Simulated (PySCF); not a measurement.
Species: C3H3F3O2.
Atom-mapped SMILES: `[CH3:1][O:2][C:3](=[O:4])[C:5]([F:6])([F:7])[F:8]` (hydrogens: H9, H10, H11 on C1)

The same species was optimised twice, with GFN2-xTB and with PBE0-D3(BJ)/def2-SVP (PySCF), and the same property calculations (PySCF, gas phase) were run on both structures.

```tsv
coordinate	GFN2-xTB	PBE0-D3(BJ)/def2-SVP	change
C3–C5 (Å)	1.559	1.540	-0.019
C5–F8 (Å)	1.330	1.320	-0.010
C5–F6 (Å)	1.338	1.330	-0.008
C5–F7 (Å)	1.338	1.331	-0.007
C1–O2 (Å)	1.429	1.422	-0.007
O2–C3 (Å)	1.314	1.321	+0.007
C3=O4 (Å)	1.194	1.195	+0.001
C3–C5–F8 (°)	111.6	110.3	-1.3
C3–C5–F7 (°)	111.2	110.0	-1.2
O2–C3–O4 (°)	127.7	126.6	-1.1
F6–C5–F8 (°)	107.8	108.8	+1.0
F7–C5–F8 (°)	107.7	108.7	+1.0
F6–C5–F7 (°)	107.3	108.3	+1.0
O2–C3–C5 (°)	109.0	109.6	+0.6
C1–O2–C3 (°)	116.5	116.1	-0.4
C1–O2–C3–O4 (°)	0	0	0
O2–C3–C5–F6 (°)	-60	-57	+3
```

Rotational constants: A = 3617, B = 1512, C = 1321 MHz (GFN2-xTB) against A = 3633, B = 1536, C = 1342 MHz (PBE0-D3(BJ)/def2-SVP). Atoms that the bonding makes alike are paired by their places after alignment.

On the GFN2-xTB structure: HOMO (eV) -9.04 [PBE0/pcSseg-1]; LUMO (eV) -0.86 [PBE0/pcSseg-1]; dipole (D) 3.20 [PBE0/pcSseg-1]; GIAO shielding of C1 (ppm) 131.4 [PBE0/pcSseg-1]; GIAO shielding of O2 (ppm) 152.5 [PBE0/pcSseg-1]; GIAO shielding of C3 (ppm) 21.9 [PBE0/pcSseg-1]; GIAO shielding of O4 (ppm) -98.8 [PBE0/pcSseg-1]; GIAO shielding of C5 (ppm) 62.3 [PBE0/pcSseg-1]; GIAO shielding of F6/F7/F8 (mean) (ppm) 259.0 [PBE0/pcSseg-1].

Task: What do these properties become on the PBE0-D3(BJ)/def2-SVP structure?

Result: 
```json
{"property": "HOMO (eV)", "level": "PBE0/pcSseg-1", "on GFN2-xTB": "-9.04", "on PBE0-D3(BJ)/def2-SVP": "-9.00", "change": "+0.04"}
{"property": "LUMO (eV)", "level": "PBE0/pcSseg-1", "on GFN2-xTB": "-0.86", "on PBE0-D3(BJ)/def2-SVP": "-0.85", "change": "+0.01"}
{"property": "dipole (D)", "level": "PBE0/pcSseg-1", "on GFN2-xTB": "3.20", "on PBE0-D3(BJ)/def2-SVP": "2.94", "change": "-0.26"}
{"property": "energy, GFN2-xTB geometry as zero (kcal/mol)", "level": "PBE0/pcSseg-1", "on GFN2-xTB": "0.0", "on PBE0-D3(BJ)/def2-SVP": "-0.3", "change": "-0.3"}
{"property": "GIAO shielding of C1 (ppm)", "level": "PBE0/pcSseg-1", "on GFN2-xTB": "131.4", "on PBE0-D3(BJ)/def2-SVP": "131.0", "change": "-0.4"}
{"property": "GIAO shielding of O2 (ppm)", "level": "PBE0/pcSseg-1", "on GFN2-xTB": "152.5", "on PBE0-D3(BJ)/def2-SVP": "150.0", "change": "-2.5"}
{"property": "GIAO shielding of C3 (ppm)", "level": "PBE0/pcSseg-1", "on GFN2-xTB": "21.9", "on PBE0-D3(BJ)/def2-SVP": "20.5", "change": "-1.4"}
{"property": "GIAO shielding of O4 (ppm)", "level": "PBE0/pcSseg-1", "on GFN2-xTB": "-98.8", "on PBE0-D3(BJ)/def2-SVP": "-105.0", "change": "-6.2"}
{"property": "GIAO shielding of C5 (ppm)", "level": "PBE0/pcSseg-1", "on GFN2-xTB": "62.3", "on PBE0-D3(BJ)/def2-SVP": "65.0", "change": "+2.7"}
{"property": "GIAO shielding of F6/F7/F8 (mean) (ppm)", "level": "PBE0/pcSseg-1", "on GFN2-xTB": "259.0", "on PBE0-D3(BJ)/def2-SVP": "265.1", "change": "+6.1"}
```

The heavy atoms differ by 0.031 Å rms after alignment (one structure mirrored). Among bonds between heavy atoms C3–C5 changes most (-0.019 Å). Changes are differences of the printed values. Neither structure is proved a minimum here.

Shape of the structure used: `[CH3:1][O:2][C:3](=[O:4])[C:5]([F:6])([F:7])[F:8]`: C1–O2–C3–O4 0°, O2–C3–C5–F6 -57°.

Wall times with 11 atoms in the input: PBE0/pcSseg-1 NMR shielding (2 runs), 12 to 14 s each; PBE0-D3(BJ)/def2-SVP geometry optimisation, 42 s. They ran on one thread (processor not recorded). The times give a sense of scale, and aren't a controlled comparison.
